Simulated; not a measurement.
## Nudged elastic band run: BF3H3N

The input (input.yaml):

```yaml
crystal:
  periodic: [false, false, false]
  atoms:
    - { symbol: B, position_ang: [0.048718, -0.411391, 0.201314] }
    - { symbol: "N", position_ang: [0.006849, -0.097222, 1.574665] }
    - { symbol: H, position_ang: [-0.813649, -0.306682, 2.108381] }
    - { symbol: H, position_ang: [0.851008, -0.102916, 2.112533] }
    - { symbol: F, position_ang: [1.185709, -0.412443, -0.450686] }
    - { symbol: F, position_ang: [-1.051263, -0.686293, -0.456184] }
    - { symbol: F, position_ang: [-0.337997, 2.732349, 1.039721] }
    - { symbol: H, position_ang: [-0.234872, 1.882997, 1.343957] }
basis:
  gaussian: { orbitals: def2-SVP }
hamiltonian:
  xc: hf
neb:
  order_check: false
  images: 5
  f_tol: 0.05
  max_iterations: 60
  final_atoms:
    - { symbol: B, position_ang: [-0.02827257, 0.39768643, 0.08206622] }
    - { symbol: "N", position_ang: [-0.05785226, 0.2531632, 1.77190113] }
    - { symbol: H, position_ang: [-0.70779963, -0.46492598, 2.04986059] }
    - { symbol: H, position_ang: [0.85697136, 0.01096671, 2.11798361] }
    - { symbol: F, position_ang: [1.13905771, -0.18800114, -0.27894276] }
    - { symbol: F, position_ang: [-1.13522848, -0.2689418, -0.32567953] }
    - { symbol: F, position_ang: [-0.07137258, 1.73437368, -0.13572602] }
    - { symbol: H, position_ang: [-0.34100054, 1.12407791, 2.19223777] }
  initial_path:
    images:
      - { positions_ang: [[0.048718, -0.411391, 0.201314], [0.006849, -0.097222, 1.574665], [-0.813649, -0.306682, 2.108381], [0.851008, -0.102916, 2.112533], [1.185709, -0.412443, -0.450686], [-1.051263, -0.686293, -0.456184], [-0.337997, 2.732349, 1.039721], [-0.234872, 1.882997, 1.343957]] }
      - { positions_ang: [[0.03485067, -0.29041248, 0.14042448], [0.00168325, -0.0478601, 1.68843744], [-0.83928043, -0.26813175, 2.22294109], [0.85548934, 0.04744541, 2.22116121], [1.1756895, -0.30319135, -0.51073785], [-1.07766415, -0.48460316, -0.52079513], [-0.29091148, 2.32168852, 0.84227834], [-0.2053537, 1.62346391, 1.38999142]] }
      - { positions_ang: [[0.02098335, -0.16943396, 0.07953496], [-0.0034825, 0.00150179, 1.80220988], [-0.86491187, -0.2295815, 2.33750118], [0.85997067, 0.19780682, 2.32978941], [1.16567, -0.1939397, -0.57078969], [-1.1040653, -0.28291332, -0.58540626], [-0.24382596, 1.91102804, 0.64483569], [-0.1758354, 1.36393083, 1.43602584]] }
      - { positions_ang: [[0.00711602, -0.04845544, 0.01864545], [-0.00864825, 0.05086369, 1.91598232], [-0.8905433, -0.19103124, 2.45206127], [0.86445201, 0.34816823, 2.43841762], [1.15565051, -0.08468806, -0.63084154], [-1.13046645, -0.08122347, -0.6500174], [-0.19674043, 1.50036755, 0.44739303], [-0.1463171, 1.10439774, 1.48206025]] }
      - { positions_ang: [[-0.00468017, 0.10025852, 0.0397857], [-0.02504958, 0.11829686, 1.86795525], [-0.82962875, -0.28232949, 2.31799437], [0.86195846, 0.23576772, 2.33160628], [1.15011957, -0.11912575, -0.51354195], [-1.13205379, -0.14379625, -0.54190477], [-0.15495115, 1.5783696, 0.25302002], [-0.21121158, 1.1109578, 1.71878609]] }
      - { positions_ang: [[-0.01647637, 0.24897247, 0.06092596], [-0.04145092, 0.18573003, 1.81992819], [-0.76871419, -0.37362774, 2.18392748], [0.85946491, 0.12336721, 2.22479494], [1.14458864, -0.15356345, -0.39624235], [-1.13364114, -0.20636902, -0.43379215], [-0.11316187, 1.65637164, 0.058647], [-0.27610606, 1.11751786, 1.95551193]] }
      - { positions_ang: [[-0.02827257, 0.39768643, 0.08206622], [-0.05785226, 0.2531632, 1.77190113], [-0.70779963, -0.46492598, 2.04986059], [0.85697136, 0.01096671, 2.11798361], [1.13905771, -0.18800114, -0.27894276], [-1.13522848, -0.2689418, -0.32567953], [-0.07137258, 1.73437368, -0.13572602], [-0.34100054, 1.12407791, 2.19223777]] }
```

Launched with:

```bash
$ dft run input.yaml --threads 2 --pin off --max-ram 3072MiB --backend cpu --events-out ev --progress --plain --runs-dir out
```

Output, in part (warnings, iteration lines, the closing report on the highest movable image, with atoms numbered from 0):

```
NEB end point (image 0): max|allowed force component| = 2.772e-2 eV/Å (the criterion of neb.relax_end_points is 1.000e-2)
NEB end point (image 6): max|allowed force component| = 2.532e-2 eV/Å (the criterion of neb.relax_end_points is 1.000e-2)
NEB iter   1: max|band force component| = 4.779e0 eV/Å  barrier→ = 3.3678 eV  barrier← = 4.4936 eV  Δτ_max = 0.1995 Å  (244 SCF iters)
NEB iter   2: max|band force component| = 2.512e0 eV/Å  barrier→ = 1.9940 eV  barrier← = 3.1197 eV  Δτ_max = 0.2000 Å  (172 SCF iters)
NEB iter   3: max|band force component| = 6.129e0 eV/Å  barrier→ = 1.1500 eV  barrier← = 2.2757 eV  Δτ_max = 0.0999 Å  (174 SCF iters)
NEB iter   4: max|band force component| = 1.346e0 eV/Å  barrier→ = 1.1510 eV  barrier← = 2.2767 eV  Δτ_max = 0.1894 Å  (176 SCF iters)
NEB iter   5: max|band force component| = 1.708e0 eV/Å  barrier→ = 0.7687 eV  barrier← = 1.8944 eV  Δτ_max = 0.0450 Å  (181 SCF iters)
NEB iter   6: max|band force component| = 8.695e-1 eV/Å  barrier→ = 0.7020 eV  barrier← = 1.8277 eV  Δτ_max = 0.0599 Å  (179 SCF iters)
NEB iter   7: max|band force component| = 1.340e0 eV/Å  barrier→ = 0.7200 eV  barrier← = 1.8457 eV  Δτ_max = 0.0307 Å  (182 SCF iters)
NEB iter   8: max|band force component| = 9.409e-1 eV/Å  barrier→ = 0.6703 eV  barrier← = 1.7960 eV  CI = image 3  Δτ_max = 0.0612 Å  (183 SCF iters)
NEB iter   9: max|band force component| = 1.464e0 eV/Å  barrier→ = 0.8351 eV  barrier← = 1.9608 eV  CI = image 3  Δτ_max = 0.0619 Å  (180 SCF iters)
NEB iter  10: max|band force component| = 6.957e-1 eV/Å  barrier→ = 0.9517 eV  barrier← = 2.0774 eV  CI = image 3  Δτ_max = 0.0563 Å  (180 SCF iters)
NEB iter  11: max|band force component| = 4.043e-1 eV/Å  barrier→ = 0.9739 eV  barrier← = 2.0996 eV  CI = image 3  Δτ_max = 0.0176 Å  (180 SCF iters)
NEB iter  12: max|band force component| = 1.509e-1 eV/Å  barrier→ = 0.9740 eV  barrier← = 2.0997 eV  CI = image 3  Δτ_max = 0.0126 Å  (183 SCF iters)
NEB iter  13: max|band force component| = 9.292e-2 eV/Å  barrier→ = 0.9723 eV  barrier← = 2.0981 eV  CI = image 3  Δτ_max = 0.0126 Å  (184 SCF iters)
NEB iter  14: max|band force component| = 6.053e-2 eV/Å  barrier→ = 0.9716 eV  barrier← = 2.0974 eV  CI = image 3  Δτ_max = 0.0204 Å  (185 SCF iters)
NEB iter  15: max|band force component| = 5.669e-2 eV/Å  barrier→ = 0.9710 eV  barrier← = 2.0967 eV  CI = image 3  Δτ_max = 0.0076 Å  (185 SCF iters)
NEB iter  16: max|band force component| = 3.417e-2 eV/Å  barrier→ = 0.9708 eV  barrier← = 2.0966 eV  CI = image 3  Δτ_max = 0.0000 Å  (479 SCF iters)
Total energy: -10314.28729123 eV, -379.0430666776 hartree
Atom 0 at    -0.012148     0.100184     0.249504 Å, force     0.000127     0.015569     0.024561 eV/Å
Atom 1 at    -0.027048     0.151106     1.770767 Å, force     0.008008     0.002488    -0.032350 eV/Å
Atom 2 at    -0.806482    -0.299183     2.216621 Å, force     0.002808     0.002325     0.006981 eV/Å
Atom 3 at     0.834898    -0.094901     2.224297 Å, force    -0.006400    -0.001763     0.009427 eV/Å
Atom 4 at     1.162711    -0.093335    -0.325587 Å, force    -0.001386    -0.001560    -0.002625 eV/Å
Atom 5 at    -1.098541    -0.371429    -0.338414 Å, force     0.000242     0.002622    -0.003094 eV/Å
Atom 6 at    -0.221017     1.805492     0.325822 Å, force    -0.001599    -0.009720     0.001479 eV/Å
Atom 7 at    -0.177870     1.400464     1.350691 Å, force    -0.001800    -0.009962    -0.004378 eV/Å
Dipole moment:     0.020648    -0.209216     0.894380 e Å
```

The forces met the threshold. Neighbouring images differ by up to 1.2 eV, so the band resolves the path poorly. A vibrational analysis at the climbing image gives one clearly imaginary mode, 1516i cm⁻¹: a first-order saddle point. The orbitals stay closed-shell, which can raise the energy where a bond breaks towards radicals; this wasn't checked here.

Final band (atoms are numbered from 1 in the order of the input):

```json
{"image": "0", "path coordinate (Å)": "0.00", "energy (eV)": "0.00", "F7–H8 (Å)": "0.91", "B1–F7 (Å)": "3.28", "N2–H8 (Å)": "2.01"}
{"image": "1", "path coordinate (Å)": "0.55", "energy (eV)": "0.02", "F7–H8 (Å)": "0.91", "B1–F7 (Å)": "2.86", "N2–H8 (Å)": "2.02"}
{"image": "2", "path coordinate (Å)": "1.10", "energy (eV)": "0.23", "F7–H8 (Å)": "0.92", "B1–F7 (Å)": "2.29", "N2–H8 (Å)": "1.78"}
{"image": "3", "path coordinate (Å)": "1.66", "energy (eV)": "0.97", "F7–H8 (Å)": "1.10", "B1–F7 (Å)": "1.72", "N2–H8 (Å)": "1.33"}
{"image": "4", "path coordinate (Å)": "2.08", "energy (eV)": "-0.27", "F7–H8 (Å)": "1.55", "B1–F7 (Å)": "1.46", "N2–H8 (Å)": "1.05"}
{"image": "5", "path coordinate (Å)": "2.51", "energy (eV)": "-1.04", "F7–H8 (Å)": "2.09", "B1–F7 (Å)": "1.37", "N2–H8 (Å)": "1.01"}
{"image": "6", "path coordinate (Å)": "2.94", "energy (eV)": "-1.13", "F7–H8 (Å)": "2.42", "B1–F7 (Å)": "1.36", "N2–H8 (Å)": "1.01"}
```

Time of the run: 61 s on 2 threads of Arm Neoverse V1, on a shared host, peak memory 0.15 GiB.
